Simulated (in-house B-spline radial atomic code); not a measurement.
**The lawrencium ion Lr⁷⁺: [Xe] 4f14 5d10 5f10 6s2 6p5 10g1 (an excited or competing configuration)**

Method: Dirac-Hartree-Fock, average of configuration, Fermi nucleus of rms radius 5.94651 fm. Calculated with a B-spline radial code for spherical atoms.

Effective charges: Z_r = [3n² - l(l+1)]/(2<r>) from the radius, Z_e = n√(-2ε) from the energy, and Slater's rules. Values are occupation-weighted means over j. An effective charge above Z reflects the relativistic contraction of the inner shells.

| shell | electrons | ε (eV) | <r> (bohr) | Z_r | Z_e | Slater |
| --- | --- | --- | --- | --- | --- | --- |
| 1s | 2 | -154310 | 0.01143 | 131.22 | 106.50 | 102.70 |
| 2s | 2 | -30463 | 0.04703 | 127.58 | 94.64 | 98.85 |
| 2p | 6 | -24927 | 0.04527 | 110.46 | 85.61 | 98.85 |
| 3s | 2 | -8149.4 | 0.1233 | 109.52 | 73.42 | 91.75 |
| 3p | 6 | -6608.6 | 0.129 | 96.89 | 66.12 | 91.75 |
| 3d | 10 | -5188.7 | 0.1202 | 87.32 | 58.59 | 81.85 |
| 4s | 2 | -2352.1 | 0.2654 | 90.42 | 52.59 | 75.25 |
| 4p | 6 | -1836.5 | 0.2878 | 79.91 | 46.47 | 75.25 |
| 4d | 10 | -1305.2 | 0.3004 | 69.90 | 39.18 | 63.85 |
| 4f | 14 | -823.51 | 0.2896 | 62.15 | 31.12 | 52.45 |
| 5s | 2 | -666.11 | 0.5382 | 69.68 | 34.99 | 45.35 |
| 5p | 6 | -493.92 | 0.6048 | 60.35 | 30.13 | 45.35 |
| 5d | 10 | -305.68 | 0.6957 | 49.59 | 23.70 | 31.85 |
| 6s | 2 | -195.98 | 1.116 | 48.38 | 22.77 | 17.10 |
| 6p | 5 | -145.29 | 1.307 | 40.56 | 19.61 | 17.10 |
| 5f | 10 | -141.31 | 0.8714 | 36.15 | 16.11 | 21.85 |
| 10g | 1 | -9.1457 | 16.44 | 8.52 | 8.20 | - |

The least bound orbital is 10g7/2 at -9.143 eV, and it is also the most diffuse (<r> = 16.44 bohr).

Spin-orbit splittings of the orbital energies (j = l + 1/2 above j = l - 1/2 when positive): 2p 6836 eV, 3p 1634 eV, 3d 304.3 eV, 4p 454.6 eV, 4d 79.63 eV, 4f 22.22 eV, 5p 120.6 eV, 5d 18.38 eV, 6p 26.58 eV, 5f 3.184 eV, 10g -0.004868 eV.

For the 1s electron the small component carries 16.7 % of the norm, the zero-frequency Breit interaction raises the level by 766.2 eV, self-energy by 565.1 eV, and vacuum polarisation lowers it by 169.1 eV.

The calculation behind this took 2.1 s (wall time) on one thread (processor not recorded).
